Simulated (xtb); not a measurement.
Species: H5AlBSi, SMILES `[AlH2][B-][SiH3]` (charge -1, multiplicity 3).

Problem. Give a relaxed geometry from GFN2-xTB (xtb).

Solution. Several could match; the one computed here: the end point of this relaxation (other conformers can exist; outside a Z-matrix the atoms follow the SMILES, hydrogens last).
Z-matrix (Å, degrees):
```
B
Si 1 1.8899
H 2 1.5283 1 119.16
H 2 1.5283 3 98.29 1 -130.18
H 2 1.5297 3 98.30 4 -99.71
Al 1 1.9508 3 153.08 2 -178.52
H 6 1.6452 1 133.75 3 -147.72
H 6 1.6453 7 92.51 1 -179.94
```
